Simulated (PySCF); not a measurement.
PySCF 2.14 output of an unrestricted r2SCAN calculation on a single atom or ion in aug-cc-pVDZ-X2C (9s8p6d1f, 70 functions), with the spin-free X2C one-electron Hamiltonian (Gaussian nucleus):

```
SCF conv_tol = 1e-09
number electrons alpha = 44  beta = 43
    J. W. Furness, A. D. Kaplan, J. Ning, J. P. Perdew, and J. Sun.,  J. Phys. Chem. Lett. 11, 8208-8215 (2020)
    J. W. Furness, A. D. Kaplan, J. Ning, J. P. Perdew, and J. Sun.,  J. Phys. Chem. Lett. 11, 9248-9248 (2020)
    J. W. Furness, A. D. Kaplan, J. Ning, J. P. Perdew, and J. Sun.,  J. Phys. Chem. Lett. 11, 8208-8215 (2020)
    J. W. Furness, A. D. Kaplan, J. Ning, J. P. Perdew, and J. Sun.,  J. Phys. Chem. Lett. 11, 9248-9248 (2020)
cycle= 1 E= -24978.2642715564  delta_E= -0.00168  |g|= 0.00324  |ddm|= 1.68
cycle= 2 E= -24978.2643073188  delta_E= -3.58e-05  |g|= 0.000549  |ddm|= 0.346
cycle= 3 E= -24978.2643087944  delta_E= -1.48e-06  |g|= 0.000115  |ddm|= 0.0829
cycle= 4 E= -24978.2643088397  delta_E= -4.53e-08  |g|= 2.35e-06  |ddm|= 0.0157
cycle= 5 E= -24978.2643088397  delta_E= -3.27e-11  |g|= 1.3e-07  |ddm|= 0.000298
converged SCF energy = -24978.2643088397  <S^2> = 0.75001994  2S+1 = 2.0000199
```

The run itself started from symmetry-adapted Hartree-Fock orbitals and held the occupation by maximum overlap, on a logarithmic radial grid, so the iterations belong to that start.

Task: Which element, charge and spin multiplicity is this?

Result: Ra+ (radium, charge +1), multiplicity 2; the state was [Rn] 7p1, 2P determinant (an excited configuration).

Spin-orbit coupling, absent here, splits the open shell strongly.
